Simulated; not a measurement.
Isoelectronic series with 45 electrons, each ion in its NIST ground configuration. Calculated with a radial shooting solver on a logarithmic mesh with Libxc functionals: Dirac Kohn-Sham, LDA (Slater exchange, Perdew-Wang correlation), spin-unpolarised, spherical densities, finite nucleus; open shells fill j = l - 1/2 first; Fermi nuclear charge, rms radius of each element as measured or else 0.836 A^(1/3) + 0.57 fm. Total energies (hartree) and orbital eigenvalues (eV) (* marks an orbital that is empty in some or all of the ions):

| ion | configuration | E (hartree) | 5s1/2* | 4d5/2 | 4d3/2 | 4p3/2 |
|---|---|---|---|---|---|---|
| Rh | [Kr] 4d8 5s1 | -4780.33714 | -4.5793 | -5.9592 | -6.3535 | -49.2222 |
| I8+ | [Kr] 4d9 | -7095.84833 | -111.5138 | -162.5029 | -164.4006 | -238.6649 |
| Pm16+ | [Kr] 4d9 | -9935.7629 | -305.5724 | -448.0200 | -453.2511 | -560.1385 |
| Tm24+ | [Kr] 4d9 | -13328.2568 | -580.6753 | -847.3813 | -858.7207 | -998.4468 |
| Ir32+ | [Kr] 4d9 | -17312.9807 | -939.0145 | -1358.232 | -1379.667 | -1552.743 |
| At40+ | [Kr] 4d9 | -21943.7662 | -1385.322 | -1979.975 | -2016.959 | -2224.141 |
| Np48+ | [Kr] 4d9 | -27294.2287 | -1926.671 | -2712.647 | -2772.385 | -3014.635 |
| Md56+ | [Kr] 4d9 | -33468.8878 | -2573.167 | -3556.578 | -3648.329 | -3926.797 |
| Mt64+ | [Kr] 4d9 | -40620.1670 | -3339.196 | -4512.225 | -4647.637 | -4963.641 |

Time and hardware: 9 timed runs behind this took 0.14 to 0.16 s of wall time each (median 0.15 s), on one thread (processor not recorded).
